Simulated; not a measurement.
Values are calculated unless marked as measured or tabulated.
Sg2+, configuration [Rn] 5f14 6d3 7s1.

Code: a radial shooting solver on a logarithmic mesh with Libxc functionals. Model: scalar-relativistic Kohn-Sham, OLYP, spin-polarised, spherical densities, point nucleus; open shells are filled with parallel spins first (spin-orbit coupling, left out, can overturn this in heavy ions).

Energy parts (Ry):
| part | energy |
|---|---|
| total | -81091.2338 |
| kinetic | 103840.1935 |
| electron-nucleus | -212922.5736 |
| Hartree | 29246.1026 |
| exchange-correlation | -1254.9562 |

Orbitals (lengths in bohr, moments of r in powers of bohr):
orbital,occ.,eigenvalue (Ry),<1/r>,<r^4>,<r>
1s up,1,-12239.97,165.8,8.662e-08,0.01081
1s down,1,-12239.97,165.8,8.662e-08,0.01081
2s up,1,-2428.331,39.04,0.00001096,0.04540
2s down,1,-2428.325,39.04,0.00001096,0.04540
2p up,3,-1883.576,29.09,0.00001216,0.04466
2p down,3,-1883.570,29.09,0.00001216,0.04466
3s up,1,-641.0750,14.05,0.0003880,0.1180
3s down,1,-641.0726,14.05,0.0003880,0.1180
3p up,3,-494.6644,11.35,0.0005378,0.1263
3p down,3,-494.6620,11.35,0.0005378,0.1263
3d up,5,-397.1508,10.32,0.0004266,0.1159
3d down,5,-397.1467,10.32,0.0004266,0.1159
4s up,1,-177.8738,6.150,0.007357,0.2523
4s down,1,-177.8689,6.150,0.007357,0.2523
4p up,3,-130.4634,5.116,0.01137,0.2795
4p down,3,-130.4586,5.116,0.01137,0.2795
4d up,5,-93.29589,4.599,0.01385,0.2885
4d down,5,-93.29019,4.599,0.01385,0.2885
4f up,7,-57.18792,4.253,0.01318,0.2760
4f down,7,-57.18262,4.253,0.01318,0.2760
5s up,1,-44.18835,2.882,0.1123,0.5042
5s down,1,-44.17707,2.882,0.1124,0.5043
5p up,3,-28.70896,2.391,0.2003,0.5791
5p down,3,-28.69976,2.391,0.2003,0.5791
5d up,5,-15.56972,2.025,0.3652,0.6612
5d down,5,-15.56126,2.025,0.3642,0.6610
5f up,7,-3.54691,1.522,1.444,0.8620
5f down,7,-3.52016,1.530,1.366,0.8550
6s up,1,-8.07970,1.250,2.390,1.077
6s down,1,-8.03017,1.257,2.320,1.071
6p up,3,-4.33452,0.9507,6.493,1.366
6p down,3,-4.21498,0.9651,6.208,1.349
6d up,3,-1.54659,0.6203,37.19,2.038
6d down,0,-1.37189,0.6081,44.97,2.107
7s up,1,-1.66147,0.4849,83.14,2.607
7s down,0,-1.53377,0.4570,98.08,2.729
7p up,0,-0.98795,0.3531,297.8,3.561

The highest occupied level is 6d up at -21.042 eV. For comparison, the ionisation energy in NIST's Atomic Spectra Database is 25.8 eV (semi-empirical). In exact Kohn-Sham theory the highest level is minus the ionisation energy, but local and semilocal functionals leave it too shallow, through self-interaction and a potential that decays too fast; potentials with the right tail come closer. Summed over all electrons, <r^2> = 60.05 bohr^2, which gives a Langevin (diamagnetic) susceptibility term of -47.6 x 10^-6 cm^3/mol.

Run time: the calculation behind this took 0.35 s of wall time on one thread (processor not recorded).
